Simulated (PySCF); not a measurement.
These compounds are isomers of formula C$_{8}$H$_{9}$NSi.

A. SMILES C=C(C#CC)/C=C/[SiH2]C#N
B. `N#CC1(/C=C\[SiH3])C=CC=C1`
C. `CC(/C([SiH2]C#C)=C\C#N)=C`
D. `C#CC(=C)C(=C)[SiH2]CC#N`

Spectrum 1. 13C{1H} NMR (computed): δ 146.2 (C), 141.2 (CH2), 138.8 (C), 134.4 (CH2), 121.2 (C), 90.9 (CH), 85.0 (C), -4.4 (CH2).

Spectrum 2. 13C{1H} NMR (computed): δ 159.2 (CH), 137.5 (C), 137.3 (CH2), 123.1 (C), 123.0 (CH), 100.4 (C), 82.4 (C), 5.5 (CH3).

Spectrum 3. 13C{1H} NMR (computed): δ 151.6 (CH), 148.4 (CH), 145.0 (CH), 132.0 (CH), 121.9 (C), 56.4 (C).

Spectrum 4. 13C{1H} NMR (computed): δ 172.0 (C), 152.5 (C), 126.1 (CH2), 121.7 (C), 114.2 (CH), 107.6 (CH), 85.3 (C), 26.3 (CH3).

Computational details: GFN2-xTB structure, shieldings: GIAO PBE0/pcSseg-1, in PySCF 2.14.0 with density-fitted response routines (rapidly exchanging positions averaged, no solvent, no relativistic terms, one conformer).

Shifts are taken against calculated references (same method and geometry level): TMS for 13C (186.93 ppm). Shifts are as computed. Against solution values, carbons near 30 ppm lie about +3 ppm off and those near 130 ppm about +5 ppm. Of 1309 compounds with measured shifts, 239 miss one by over three times the rms of a fit or turn the order of signals round; such compounds aren't used in these exercises.

Task: Match each spectrum to its structure.

Result: 1–D, 2–A, 3–B, 4–C.

- Spectrum 1 (D): 8 13C signals; δC 146.2 is a fully substituted alkene carbon; δC 141.2 is a terminal =CH2 carbon.
- Spectrum 2 (A): 8 13C signals; δC 159.2 is an alkene CH; δC 137.5 is a fully substituted alkene carbon.
- Spectrum 3 (B): 6 13C signals; δC 151.6 is an alkene CH; δC 148.4 is an alkene CH.
- Spectrum 4 (C): 8 13C signals; δC 152.5 is a fully substituted alkene carbon; δC 126.1 is a terminal =CH2 carbon.

Timing: 4 timed runs behind this (PBE0/pcSseg-1 NMR shielding; inputs of 19 atoms) took 81 to 90 s of wall time each, on one thread of Arm Neoverse N1. The hosts were shared with other jobs, which can slow a run.
